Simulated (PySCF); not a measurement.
C2H6Mg, charge +1, doublet, geometry from GFN2-xTB (such geometries of metal compounds can be far from the true shape) (a state made from the parent by changing its charge; the spin is typed, not shown lowest); PBE/6-31+G*, IEF-PCM(water) in PySCF.

The PySCF input:
```python
from pyscf import gto, scf, dft, solvent

mol = gto.M(
    atom='''
Mg    0.001733   -0.015998   -0.000812
C     1.675376    0.260918   -1.378819
H     2.354914   -0.572116   -1.199500
H     2.115239    1.225106   -1.124429
H     1.245620    0.245385   -2.380302
C    -1.677399   -0.242241    1.379767
H    -2.165251   -1.178956    1.110626
H    -2.315765    0.626264    1.218395
H    -1.243411   -0.265778    2.379267
''',
    basis='6-31+g*',
    charge=1,
    spin=1,
    verbose=4,
)

mf = dft.UKS(mol)
mf.xc = 'pbe'
mf = mf.PCM()
mf.with_solvent.method = 'IEF-PCM'
mf.with_solvent.eps = 78.3553
mf.kernel()
```

Task: What does PySCF print? Leave out banner, timings and long lists.

Result: 
```
PySCF version 2.14.0

[INPUT] verbose = 4
[INPUT] num. atoms = 9
[INPUT] num. electrons = 29
[INPUT] charge = 1
[INPUT] spin (= nelec alpha-beta = 2S) = 1
[INPUT] symmetry False subgroup None
[INPUT] Mole.unit = angstrom
[INPUT] Symbol           X                Y                Z      unit          X                Y                Z       unit  Magmom
[INPUT]  1 Mg     0.001733000000  -0.015998000000  -0.000812000000 AA    0.003274895374  -0.030231838541  -0.001534457613 Bohr   0.0
[INPUT]  2 C      1.675376000000   0.260918000000  -1.378819000000 AA    3.166001795669   0.493063560969  -2.605590285347 Bohr   0.0
[INPUT]  3 H      2.354914000000  -0.572116000000  -1.199500000000 AA    4.450142506904  -1.081142551482  -2.266726486416 Bohr   0.0
[INPUT]  4 H      2.115239000000   1.225106000000  -1.124429000000 AA    3.997222397999   2.315114813561  -2.124862856519 Bohr   0.0
[INPUT]  5 H      1.245620000000   0.245385000000  -2.380302000000 AA    2.353880655281   0.463710445076  -4.498118873754 Bohr   0.0
[INPUT]  6 C     -1.677399000000  -0.242241000000   1.379767000000 AA   -3.169824711619  -0.457769146141   2.607381745713 Bohr   0.0
[INPUT]  7 H     -2.165251000000  -1.178956000000   1.110626000000 AA   -4.091731380941  -2.227903952913   2.098778966821 Bohr   0.0
[INPUT]  8 H     -2.315765000000   0.626264000000   1.218395000000 AA   -4.376161618853   1.183467441675   2.302432861539 Bohr   0.0
[INPUT]  9 H     -1.243411000000  -0.265778000000   2.379267000000 AA   -2.349706250272  -0.502247629935   4.496163007216 Bohr   0.0

nuclear repulsion = 77.4759518203056
number of shells = 38
number of NR pGTOs = 141
number of NR cGTOs = 70
basis = 6-31+g*
ecp = {}

******** <class 'pyscf.solvent._attach_solvent.PCMUKS'> ********
method = PCMUKS
initial guess = minao
damping factor = 0
level_shift factor = 0
DIIS = <class 'pyscf.scf.diis.CDIIS'>
diis_start_cycle = 1
diis_space = 8
diis_damp = 0
SCF conv_tol = 1e-09
SCF conv_tol_grad = None
SCF max_cycles = 50
direct_scf = True
direct_scf_tol = 1e-13
number electrons alpha = 15  beta = 14
XC library pyscf.dft.libxc version 7.1.2
    S. Lehtola, C. Steigemann, M. J. T. Oliveira, and M. A. L. Marques,  SoftwareX 7, 1–5 (2018)
XC functionals = pbe
    J. P. Perdew, K. Burke, and M. Ernzerhof,  Phys. Rev. Lett. 77, 3865 (1996)
    J. P. Perdew, K. Burke, and M. Ernzerhof,  Phys. Rev. Lett. 78, 1396 (1997)
    J. P. Perdew, K. Burke, and M. Ernzerhof,  Phys. Rev. Lett. 77, 3865 (1996)
    J. P. Perdew, K. Burke, and M. Ernzerhof,  Phys. Rev. Lett. 78, 1396 (1997)
radial grids:
    Treutler-Ahlrichs [JCP 102, 346 (1995); DOI:10.1063/1.469408] (M4) radial grids

becke partition: Becke, JCP 88, 2547 (1988); DOI:10.1063/1.454033
pruning grids: <function nwchem_prune>
grids dens level: 3
symmetrized grids: False
atomic radii adjust function: <function treutler_atomic_radii_adjust>
small_rho_cutoff = 0
******** <class 'pyscf.solvent.pcm.PCM'> (In testing) ********

WARN: PCM is an experimental feature. It is still in testing.
Features and APIs may be changed in the future.

lebedev_order = 29 (302 grids per sphere)
eps = 78.3553
frozen = False
Set gradient conv threshold to 3.16228e-05
tot grids = 105664
PCM E_diel = -0.00122611918153121
Solvent Energy = -0.00122611918153121
init E= -279.36935449307

PCM E_diel = -0.12076892788788
Solvent Energy = -0.12076892788788
cycle= 1 E= -279.376692651337  delta_E= -0.00734  |g|= 0.309  |ddm|= 1.78
PCM E_diel = -0.10736558407348
Solvent Energy = -0.10736558407348
cycle= 2 E= -279.303474495609  delta_E= 0.0732  |g|= 0.461  |ddm|= 0.804
PCM E_diel = -0.111977285182147
Solvent Energy = -0.111977285182147
cycle= 3 E= -279.433170935192  delta_E= -0.13  |g|= 0.0179  |ddm|= 0.47
PCM E_diel = -0.112956285695797
Solvent Energy = -0.112956285695797
cycle= 4 E= -279.433375876159  delta_E= -0.000205  |g|= 0.00483  |ddm|= 0.0787
PCM E_diel = -0.112683176079307
Solvent Energy = -0.112683176079307
cycle= 5 E= -279.433370596674  delta_E= 5.28e-06  |g|= 0.00555  |ddm|= 0.0179
PCM E_diel = -0.112671522784027
Solvent Energy = -0.112671522784027
cycle= 6 E= -279.433386939985  delta_E= -1.63e-05  |g|= 0.00319  |ddm|= 0.0119
PCM E_diel = -0.11267276057374
Solvent Energy = -0.11267276057374
cycle= 7 E= -279.433395156857  delta_E= -8.22e-06  |g|= 0.000177  |ddm|= 0.00471
PCM E_diel = -0.112672545304492
Solvent Energy = -0.112672545304492
cycle= 8 E= -279.433395192015  delta_E= -3.52e-08  |g|= 2.16e-05  |ddm|= 0.000546
PCM E_diel = -0.112672527156199
Solvent Energy = -0.112672527156199
cycle= 9 E= -279.433395192432  delta_E= -4.17e-10  |g|= 2.34e-06  |ddm|= 6.71e-05
PCM E_diel = -0.112672552258875
Solvent Energy = -0.112672552258875
Extra cycle  E= -279.433395192437  delta_E= -4.26e-12  |g|= 1.64e-06  |ddm|= 7.84e-06
converged SCF energy = -279.433395192437  <S^2> = 0.75859498  2S+1 = 2.0085766
```
